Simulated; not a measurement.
Cost and result for the atomization energy of C3H7BS, SMILES `BCC(C)=S` (12 atoms, 11 bonds).

```xyz
12

B     0.384    0.125   -1.739
C     0.147    0.909   -0.410
C     0.411    0.135    0.833
C    -0.630   -0.868    1.202
S     1.764    0.350    1.703
H     0.458    0.737   -2.763
H     0.444   -1.069   -1.761
H     0.688    1.858   -0.419
H    -0.929    1.160   -0.490
H    -0.859   -1.509    0.343
H    -1.560   -0.348    1.458
H    -0.318   -1.480    2.045
```

Charge 0, multiplicity 1. All single points use the PBE0-D4/def2-TZVP geometry. It is one conformer, not always the lowest. Program: an electronic-structure code. All runs use 4 threads of an Arm Neoverse V1 on a shared host. Times are those of one run each, without the atoms' runs, and a repeat can differ threefold. Electronic energies, without spin–orbit coupling; frozen cores. CCSD(T)/CBS adds CCSD(T) − MP2 in def2-TZVPP to the MP2 limit, and its time is that of the two runs behind it. T1 = 0.015; the RHF reference is unstable towards UHF. B3LYP takes the VWN-RPA correlation (the form of Gaussian; ORCA's B3LYP/G).

CCSD(T)/CBS is a level of theory with its own doubt, some kJ/mol a heavy atom from the limit and from the frozen cores, so smaller differences don't rank the functionals.

| level | functions | wall time |
| --- | --- | --- |
| PBE-D4/def2-TZVPP (with forces) | 264 | 3.1 s |
| PBE0-D4/def2-TZVPP | 264 | 3.5 s |
| r2SCAN-D4/def2-TZVPP (with forces) | 264 | 6 s |
| B3LYP-D4/def2-TZVPP (with forces) | 264 | 6 s |
| B2PLYP/def2-TZVPP | 264 | 8 s |
| ωB97X-V/def2-TZVPP | 264 | 9.5 s |
| ωB97M-V/def2-TZVPP (with forces) | 264 | 14 s |
| MP2/def2-QZVPP | 508 | 35 s |
| CCSD(T)/def2-TZVPP | 264 | 3.1 min |
| CCSD(T)/CBS(def2) | – | 3.6 min |

Question: What atomization energy does each give, and how far from CCSD(T)/CBS? (An estimate is asked.)

Answer: The calculation gave: 
```
                             level  atomization (kcal/mol)  difference from CCSD(T)/CBS  per bond
   PBE-D4/def2-TZVPP (with forces)                  1122.9                         28.8       2.6
                PBE0-D4/def2-TZVPP                  1107.3                         13.2       1.2
r2SCAN-D4/def2-TZVPP (with forces)                  1104.3                         10.2       0.9
 B3LYP-D4/def2-TZVPP (with forces)                  1099.9                          5.8       0.5
                 B2PLYP/def2-TZVPP                  1087.7                         -6.4      -0.6
                ωB97X-V/def2-TZVPP                  1099.2                          5.1       0.5
  ωB97M-V/def2-TZVPP (with forces)                  1102.5                          8.4       0.8
                    MP2/def2-QZVPP                  1100.2                          6.1       0.6
                CCSD(T)/def2-TZVPP                  1069.2                        -24.9      -2.3
                 CCSD(T)/CBS(def2)                  1094.1                          0.0       0.0
```

From PBE to PBE0 (25 % exact exchange), in def2-TZVPP and without D4, the atomization energy moves by −14.7 kcal/mol: exact exchange takes away binding that semilocal exchange gives to molecules. In def2-TZVPP, CCSD(T) changes the Hartree–Fock value by +245.9 kcal/mol (the triples alone add +16.4 kcal/mol) and MP2 changes it by +262.3 kcal/mol; breaking electron pairs costs correlation energy, which Hartree–Fock lacks. The D4 term adds +9.8 kcal/mol with B3LYP and +5.1 kcal/mol with PBE0; it sums over pairs of atoms, weighted by their polarisabilities, and B3LYP, whose exchange is more repulsive, gets the larger term.
